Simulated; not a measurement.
The gradient vanishes at this geometry of [SiH5]+ (point group D3h).

```xyz
6

Si     0.0000     0.0000     0.0000
H     -0.0001     0.0000     1.5581
H     -0.0001     0.0000    -1.5581
H      1.5409     0.0000     0.0000
H     -0.7704     1.3344     0.0000
H     -0.7704    -1.3344     0.0000
```
Charge +1, spin multiplicity 1.

Question: A frequency calculation with PBE/6-31G, restricted follows. What does it show?

Answer: Saddle of order 2, 554i, 554i cm⁻¹. Harmonic wavenumbers (cm⁻¹): 554i, 554i, 290, 774, 774, 823, 823, 1812, 1974, 1978, 2013, 2014. The lowest imaginary mode moves mainly H2, H3. Stepping along it and relaxing lowers the energy by 54.6 kcal/mol: it ends as a unit of H3Si + H2 held by a long Si1···H5 bond of 2.00 Å (total charge +1); an H2 unit (H3–H5 0.78 Å) sits side-on at Si1, and the point group is then C1 (minimum). At the end point: Which piece holds the charge is not read from the run.
